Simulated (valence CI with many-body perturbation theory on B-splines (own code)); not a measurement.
Values are calculated unless marked as measured or tabulated.
Bh⁶⁶⁺: input, log and results

Method: valence CI with perturbative core correlation (CI+MBPT): five valence electrons over a frozen Dirac-Fock core [Kr], a basis of 6 s, 6 p, 5 d, 5 f, 1 g functions for each j, with the one-electron correlation potential Σ1 (screened to all orders), the two-electron term Σ2, the three-electron term Σ3, Breit, model QED; selected single and double excitations, second order for the rest, scaled by the run's own slope (own B-spline code, finite nucleus).

Command, and the settings that its task file holds:

```sh
python run_cv.py task.json out
```

```
atom Bh  Z=107  mass_number=270  rms_radius_fm=5.9733
core [Kr]
valence 4d5
avg = 1
basis = S
breit = 1
cap = 10000
capref = 1200
cscale = 1
de = 0.0
dress = 0
eps = 2e-08
extrap = 1
h = 0.27
hh = 1
l2 = 3
lcore = 6
maxit = 60
n2 = 5
natural = 1
nlev = 21
nno = [3, 3, 3, 3, 1]
nroot = 26
ns = 4
nsp = [3, 3, 2, 2, 0]
pt2 = 1
qed = 1
rpa = 1
s1 = 1
s2 = 1
s3 = 1
screen = 1
tol = 2e-05
whole = 1
```

It took 27 s on 1 thread of Intel(R) Xeon(R) 6975P-C (Granite Rapids) (shared host).

Log. The first blocks belong to the next ion, which gives the ionisation energy. Fields: 2J, parity (1 odd), roots, reference size, generating configurations, candidates as configurations/state functions, variational space P, stored matrix elements, Davidson steps; e2 is the range of second-order energies in hartree. The first line gives the box (bohr), its intervals, the orbitals and the steps of their self-consistent field. Window is the range of levels sought, series limit the energy at which the first omitted orbital would enter, core excitation an estimate of the first excitation out of the core, left out the lowest levels not solved, and shifts from estimates the range by which levels moved from their first estimate, all in cm⁻¹.

```
rmax 2.2 intervals 55 orbitals 40 references ['4d5', '4d4 4f', '4d3 4f2', '4d4 5s', '4d2 4f3'] scf 4 t 0.7
2J=0 par=0 roots 2 ref 26 generators 4 cand 1891/3547 P 579/998 nnz 0 it 0
2J=0 par=0 roots 2 ref 26 generators 8 cand 3013/6888 P 1089/2131 nnz 0 it 5
   second order: generators 11 cand 3823/9023 e2 -0.00001 -0.00001
reference levels 1532, estimated 28, window 1905387 1/cm; series limit 17338501, core excitation 2381733
2J=5 par=0 roots 5 ref 183 generators 8 cand 5721/162378 P 301/3718 nnz 3.4e+06 it 4
2J=5 par=0 roots 5 ref 183 generators 13 cand 5626/161323 P 789/9992 nnz 2.1e+07 it 5
   second order: generators 14 cand 5138/155049 e2 -0.00091 -0.00034
2J=7 par=0 roots 4 ref 192 generators 5 cand 4986/158429 P 226/3736 nnz 3.8e+06 it 4
2J=7 par=0 roots 4 ref 192 generators 9 cand 5654/175465 P 674/9952 nnz 2.3e+07 it 5
   second order: generators 10 cand 5206/169249 e2 -0.00087 -0.00052
2J=3 par=0 roots 3 ref 141 generators 7 cand 4981/110933 P 332/3664 nnz 3.2e+06 it 4
2J=3 par=0 roots 3 ref 141 generators 9 cand 5599/123501 P 953/9997 nnz 2e+07 it 5
   second order: generators 12 cand 6016/140509 e2 -0.00036 -0.00022
2J=11 par=0 roots 2 ref 150 generators 4 cand 4012/108858 P 317/3682 nnz 3.5e+06 it 4
2J=11 par=0 roots 2 ref 150 generators 8 cand 5393/143836 P 944/9999 nnz 2.2e+07 it 5
   second order: generators 10 cand 4766/137519 e2 -0.00016 -0.00014
2J=9 par=0 roots 3 ref 181 generators 6 cand 4904/152320 P 251/3719 nnz 3.7e+06 it 4
2J=9 par=0 roots 3 ref 181 generators 8 cand 5571/167788 P 740/9990 nnz 2.2e+07 it 5
   second order: generators 10 cand 5082/161517 e2 -0.00050 -0.00043
2J=1 par=0 roots 2 ref 77 generators 6 cand 4758/59216 P 554/3603 nnz 3e+06 it 4
2J=1 par=0 roots 2 ref 77 generators 10 cand 5315/65715 P 1359/9604 nnz 1.4e+07 it 5
   second order: generators 10 cand 4510/59714 e2 -0.00006 -0.00006
2J=13 par=0 roots 1 ref 112 generators 2 cand 3021/78409 P 388/3643 nnz 3.7e+06 it 4
2J=13 par=0 roots 1 ref 112 generators 5 cand 4721/109364 P 897/8157 nnz 1.5e+07 it 5
   second order: generators 5 cand 4212/104850 e2 -0.00007 -0.00007
left out: unestimated 2949992, estimated 2067994, shifts from estimates -87 to 0
operators 1.8
```

The Davidson iterations converged.

The last digits are not significant, and no measured levels were compared; by estimate large intervals hold to a few tenths of a per cent, small ones and those within an open d or f shell to about a per cent. The list stops below the first excitations out of the core. Only levels of the ground parity were solved; by the run's estimate the other parity begins above the list, which can be wrong where configurations are misplaced.

```yaml
Valence_energy: -910.9262 hartree
Ionisation_energy: "4665.3 eV (NIST: 4660 ± 40 eV (theoretical))"
Reference_configurations_for_the_orbitals: 4d5, 4d4 4f, 4d3 4f2, 4d4 5s, 4d2 4f3
Radial_orbitals: 40
Box_radius: 2.229 bohr
Largest_variational_space: 9999
Lowest_levels: (4d3/2^4 4d5/2) J=5/2 0, (4d3/2^3 4d5/2^2) J=5/2 [a] 931870, (4d3/2^3 4d5/2^2) J=7/2 [a] 990810, (4d3/2^3 4d5/2^2) J=3/2 [a] 1001300, (4d3/2^3 4d5/2^2) J=11/2 1002100, (4d3/2^3 4d5/2^2) J=9/2 1030800, (4d3/2^3 4d5/2^2) J=5/2 [b] 1052600, (4d3/2^3 4d5/2^2) J=7/2 [b] 1072700, (4d3/2^3 4d5/2^2) J=1/2 1080400, (4d3/2^3 4d5/2^2) J=3/2 [b] 1176500 cm⁻¹
```

Levels are named by their leading jj configuration (3d3/2^4 stands for four electrons in 3d with j = 3/2), which in mixed levels can hold well under half, so a name can repeat and another be missing. Letters in brackets count levels of one name in rising energy.
